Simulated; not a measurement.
Coupled-cluster diagnostics for GaH2(OEt) (C2H7GaO).

Geometry of the singlet (r2SCAN-D4/def2-SVP):

Cartesian coordinates in Å:
```
Ga 1.830 0.880 0.969
H 3.248 0.351 1.308
H 1.281 2.336 0.854
O 0.646 -0.425 0.680
C -0.703 -0.223 0.318
C -0.945 -0.649 -1.119
H -1.337 -0.827 0.997
H -1.011 0.835 0.453
H -2.011 -0.558 -1.384
H -0.362 -0.024 -1.815
H -0.636 -1.696 -1.263
```

Correlated methods freeze 12 core orbitals; core or outer-core shells of Ga are correlated, in sets that lack core-valence functions.

(1) Estimate the CCSD(T) correlation energy, the shares of MP2 and (T), T1 and the reference's ⟨S²⟩ for: charge 0, singlet, own geometry in def2-TZVP; and the rough time on 4 threads of Intel Xeon on a shared host.

Results:

(1) 
```
                          state      basis  correlation (eV)  MP2 share (%)  (T) share (%)     T1  ⟨S²⟩ (pure)  wall time
charge 0, singlet, own geometry  def2-TZVP           -23.627           92.7            3.7  0.015  0.00 (0.00)       91 s
```
Customary marks for T1 are 0.02 (closed shells), 0.045 (open shells) and about 0.05 (3d metals). T1 stays under 0.02 throughout.
